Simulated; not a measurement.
Reactions of `C[O][Sn]([Cl])([Cl])[SeH]`.

Isolated molecules relaxed with PBE0-D4/def2-TZVP; ΔE leaves out vibrations. CCSD(T)/CBS adds triple-zeta CCSD(T) − MP2 to the extrapolated MP2 energy (def2 sets, frozen cores). This one scheme is used for every species, atoms too. Double bonds are as drawn, so ΔE can hold a change between cis and trans. Functionals use def2-TZVPP. No spin–orbit coupling; open shells (•) take unrestricted orbitals. Spin–orbit coupling would lower the free atoms: a little for C, Cl, O; clearly for Se; strongly for Sn. Elements past krypton have def2 core potentials. For Br, Ga, Se, Sn outer-core shells are correlated without core-valence functions, so the limit isn't a true one: a few kJ/mol of doubt a bond, and 10 to 20 or more in all where bonds break to atoms. Scalar relativity is left out up to krypton. One conformer a species, not always the lowest.

```json
{"reaction": "`C[O][Sn]([Cl])([Cl])[SeH]` + PH₃ → `P[SeH]` + `C[O][SnH]([Cl])[Cl]`", "CCSD(T)/CBS(def2) (eV)": "?"}
{"reaction": "`C[O][Sn]([Cl])([Cl])[SeH]` + `[F][GaH][F]` → `[F][Ga]([F])[SeH]` + `C[O][SnH]([Cl])[Cl]`", "CCSD(T)/CBS(def2) (eV)": "-0.14"}
{"reaction": "`C[O][Sn]([Cl])([Cl])[SeH]` + H₂ → `[Cl][SnH]([Cl])[SeH]` + CH₃OH", "CCSD(T)/CBS(def2) (eV)": "0.13"}
{"reaction": "`C[O][Sn]([Cl])([Cl])[SeH]` + `[AlH2]/[N]=C\\S` → `[AlH2]/[N]=C\\[SeH]` + `C[O][Sn]([SH])([Cl])[Cl]`", "CCSD(T)/CBS(def2) (eV)": "0.21"}
{"reaction": "`C[O][Sn]([Cl])([Cl])[SeH]` + H₂S → `C[O][Sn]([SH])([Cl])[Cl]` + H₂Se", "CCSD(T)/CBS(def2) (eV)": "0.22"}
{"reaction": "`C[O][Sn]([Cl])([Cl])[SeH]` + `[Br][SnH3]` → `[Cl][SnH]([Cl])[SeH]` + `C[O][SnH2][Br]`", "CCSD(T)/CBS(def2) (eV)": "?"}
{"reaction": "`C[O][Sn]([Cl])([Cl])[SeH]` → C• + 2 Cl• + 4 H• + O• + Se• + Sn•", "CCSD(T)/CBS(def2) (eV)": "33.53"}
```

Problem. Fill in the missing values. (An estimate is asked.)

Solution. The calculation gave: `C[O][Sn]([Cl])([Cl])[SeH]` + PH₃ → `P[SeH]` + `C[O][SnH]([Cl])[Cl]`: +0.69 eV; `C[O][Sn]([Cl])([Cl])[SeH]` + `[Br][SnH3]` → `[Cl][SnH]([Cl])[SeH]` + `C[O][SnH2][Br]`: +0.02 eV.

Largest T1 diagnostic: 0.015, for `[AlH2]/[N]=C\S`.

Wall-clock times of runs on species here (2 to 10 atoms): PBE0-D4/def2-TZVPP single point (16 runs), 0.05 to 6.5 s each on 2 to 4 threads, plus one NVIDIA H100 GPU for 2 of the runs; CCSD(T)/def2-TZVPP single point (16 runs), 0.1 s to 5.2 min each on 2 to 4 threads, plus one NVIDIA H100 GPU for 3 of the runs; PBE0-D4/def2-TZVP relaxation (16 runs), 0.15 to 91 s each on 2 to 4 threads, plus one NVIDIA H100 GPU for 2 of the runs; PBE0-D4/def2-TZVP vibrational analysis (14 runs), 0.15 s to 3.1 min each on 2 to 4 threads. They ran on various AMD EPYC, Arm Neoverse and Intel Xeon processors (where recorded). Some hosts and some GPUs were shared, so the times are rough. The program was a development build.
